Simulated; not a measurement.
Numerical settings for neutral rutherfordium, [Rn] 5f14 6d2 7s2. Method: Dirac Kohn-Sham, PBE, spin-unpolarised, spherical densities, point nucleus; open shells fill j = l - 1/2 first; computed with a radial shooting solver on a logarithmic mesh with Libxc functionals. The defaults (mesh step 0.008 in ln r, mesh end at 40 bohr or more with all orbitals vanishing there, Anderson mixing 0.5 over 9 steps, residual threshold near 1e-9 with the energy settled to 1e-9 hartree or 1e-11 of itself, here a cap of 92 iterations) give E = -38778.986 hartree and 6d3/2 at -2.386 eV in 16 iterations. Times are rough (one thread of a shared host). Changes against that run (0 stands for a change within the tolerance of the run):

setting,iterations,converged,E (mhartree),e(6d3/2) (meV),CPU (s)
mesh step in ln r 0.03,16,yes,+0.034,0,0.12
mesh step in ln r 0.005,16,yes,0,0,0.54
mesh step in ln r 0.12,4,no,diverged,-,0.02
mesh end (bohr) 8,15,yes,+8.07,+388,0.3
mesh end (bohr) 20,16,yes,0,+0.0296,0.33
residual threshold 1e-16,92,no,0,0,0.87
residual threshold 1e-13,24,yes,0,0,0.42
mixing 1,14,yes,0,0,0.31
"linear mixing, mixing 0.8",92,no,+1.17e+05,-9.8e+03,3.7
"linear mixing, mixing 0.5",31,yes,0,0,0.52
mixing history 20,21,yes,0,0,0.4
iteration cap 8,8,no,+0.0246,-45.4,0.19

Settings that end as converged yet miss the energy by more than 1 mhartree: mesh end (bohr) 8 (+0.00807 hartree). A mesh that ends early acts as a hard wall.

Hardware for the timed runs behind this: one thread of Arm Neoverse N1. The machines were shared with other jobs.
